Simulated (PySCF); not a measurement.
Results of a calculation; reference values are marked as such.
## SiGe2H7NF

SiGe2H7NF is a small molecule (built as: Ge site whose three back bonds go to NHSiH3, GeH3, F), neutral, doublet. The structure, one conformer, was relaxed in the gas phase by PBE0-D3(BJ)/def2-SVP. No frequency run checks that it is a minimum.

SMILES: [F][Ge]([GeH3])[NH][SiH3]

```tsv
atom	x (Å)	y (Å)	z (Å)
Ge1	0.074	-0.423	-1.452
N2	-0.508	-1.221	0.105
Si3	0.346	-1.368	1.615
Ge4	0.218	2.030	-1.051
F5	-1.356	-0.669	-2.452
H6	-1.356	-1.769	-0.032
H7	1.519	-0.447	1.524
H8	-0.518	-0.962	2.767
H9	0.842	-2.754	1.885
H10	0.681	2.728	-2.339
H11	1.254	2.259	0.064
H12	-1.158	2.568	-0.616
```

EPR values by unrestricted B3LYP, IGLO-III on F N Si, def2-TZVP-core on Ge, pcH-1 on H (-core: s and p functions uncontracted, three tight s functions added).

Task: Predict g and the largest hyperfine couplings. Where does the spin sit?

Result: g = 1.9906, 2.0041, 2.0098. The spin sits on Ge1 (58 %, bonded to 1 F + 1 Ge + 1 N) by Mulliken populations.
```tsv
atom	isotope	isotropic (MHz)	dipolar, principal values (MHz)
F5	19F	104.7	-103.4, -94.1, 197.5
Ge1	73Ge	-246.6	-43.3, 20.5, 22.9
Ge4	73Ge	-97.2	-23.8, 11.4, 12.3
H12	1H	63.6	-3.3, 0.8, 2.5
N2	14N	13.9	-8.1, -8.0, 16.1
H6	1H	-9.7	-9.7, -2.4, 12.1
```

Task: How do the isotropic couplings move with BHandHLYP?

Result: F5 104.7 to 127.0 MHz, Ge1 -246.6 to -261.2 MHz, Ge4 -97.2 to -95.8 MHz, H12 63.6 to 63.7 MHz.

Hyperfine couplings lack scalar relativity, which matters from Cu on.

Of two timed runs behind this (inputs of 12 atoms), the shorter took 5.5 min of wall time and the longer 6.1 min, on one thread of Arm Neoverse V1. The hosts were shared with other jobs, which can slow a run.
